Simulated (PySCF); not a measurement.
**C5H4NO2S: g tensor and hyperfine couplings**

Species: C₅H₄NO₂S (doublet state).
Atom-mapped SMILES: `[CH3:1][S:2](=[O:3])(=[O:4])[CH:5][C:6]#[C:7][C:8]#[N:9]` (hydrogens: H10, H11, H12 on C1; H13 on C5)

Structure used (GFN2-xTB), in Å, numbered top down from 1:
```xyz
13
C5H4NO2S angstrom
C     -1.9705   -0.0329    0.6208
S     -1.0560   -0.2026   -0.9377
O     -1.7550   -1.1191   -1.7896
O     -0.7341    1.1022   -1.4345
C      0.4647   -1.0162   -0.4177
C      1.4367   -0.2930    0.1202
C      2.2732    0.4718    0.6225
C      3.2174    1.2449    1.1789
N      4.0314    1.9072    1.6659
H     -1.3923    0.5939    1.2873
H     -2.9195    0.4345    0.3864
H     -2.1248   -1.0211    1.0341
H      0.5243   -2.0691   -0.6172
```

The hyperfine couplings belong to this conformer and change with its torsions.

Level of theory: UKS B3LYP, pcH-1 on C H N O S, non-relativistic, mean-field spin-orbit, GIAO in PySCF 2.14.0. Geometry: GFN2-xTB, one conformer, isolated molecule. Couplings are sensitive to structure, and on GFN2-xTB geometries they can be far from those on DFT ones. No stability test was run, so a lower SCF solution isn't excluded. ⟨S²⟩ is 0.780 where a pure state has 0.75.

```
g1, g2, g3                      : 2.00224, 2.00306, 2.00346
g_iso                           : 2.00292
Form of g                       : rhombic: the two nearest values differ by 32 % of g3 − g1
⟨S²⟩                            : 0.7797 (exact 0.7500)
α and β electrons               : 37, 36
HOMO–LUMO gap, α and β orbitals : 5.05, 3.44 eV
```

Hyperfine couplings atom by atom, in MHz; T1 to T3 are the principal values of the dipolar part; ρ(0) is the spin density at the nucleus:

```csv
atom,isotope,a_iso,of which spin–orbit,T1,T2,T3,Mulliken spin population,ρ(0) (bohr⁻³)
C1,13C,3.4,0.0,-1.4,-1.0,2.4,0.00,0.0030
S2,33S,-9.7,0.0,-2.2,0.8,1.3,-0.01,-0.0283
O3,17O,-0.8,0.0,-3.3,0.6,2.7,0.00,0.0013
O4,17O,-0.7,0.0,-4.3,1.9,2.4,0.01,0.0012
C5,13C,62.4,-0.1,-51.3,-49.0,100.3,0.64,0.0556
C6,13C,-63.3,0.0,-21.8,-2.5,24.3,-0.27,-0.0563
C7,13C,48.9,-0.1,-46.6,-32.7,79.3,0.53,0.0435
C8,13C,-45.2,0.0,-15.1,-1.3,16.4,-0.16,-0.0402
N9,14N,6.4,0.0,-13.4,-8.0,21.5,0.28,0.0199
H10,1H,0.7,0.0,-2.0,-0.8,2.8,0.00,0.0002
H11,1H,15.2,0.0,-1.1,-0.7,1.9,0.01,0.0034
H12,1H,2.7,0.0,-2.1,-1.4,3.5,0.00,0.0006
H13,1H,-47.8,0.0,-23.2,-1.1,24.4,-0.03,-0.0107
```

The Mulliken spin populations are largest on C5 (+0.64), C7 (+0.53), N9 (+0.28) and C6 (-0.27). Three atoms exceed +0.15. The positive populations add up to 1.47 and the negative ones to -0.47, together 2S = 1. The angles at C5 add up to 359.9°, so it is planar; its axial dipolar tensor and the negative coupling of its proton fit spin in a p orbital normal to that plane.

Axes: g2 points within 10° of the C5–H13 bond.

Under fast tumbling the dipolar parts average out, and these isotropic splittings remain: 1 × 1H (H13, I = 1/2, 2 lines) with 1.71 mT, 1 × 14N (N9, I = 1, 3 lines) with 0.23 mT and 3 × 1H (H10/H11/H12, I = 1/2, 4 lines) with 0.22 mT.

Nuclei that the bonding pattern makes equivalent are averaged, as if the motion that swaps them (rotation, inversion, ring flip) were fast. The three 1H nuclei of mean +6.2 MHz run from 0.7 to 15.2 MHz in the frozen geometry.

The 33S coupling of S2 (-9.7 MHz) shows only in satellite lines or after enrichment, since that isotope makes up about 0.76 % of natural sulfur.

The 13C coupling of C6 (-63.3 MHz) shows only in satellite lines or after enrichment, since that isotope makes up about 1.07 % of natural carbon.

β density exceeds α density at some nuclei, such as C6 (-0.0563), C8 (-0.0402) and S2 (-0.0283), spin density in bohr⁻³. In a single determinant that takes different orbitals for the two spins, that is spin polarisation.

The run took 87 s wall (grids of density and orbitals included) on one thread of an Arm Neoverse V2, shared host with 96 logical CPUs at a one-minute load of 58, and the process peaked at 0.96 GiB of memory.
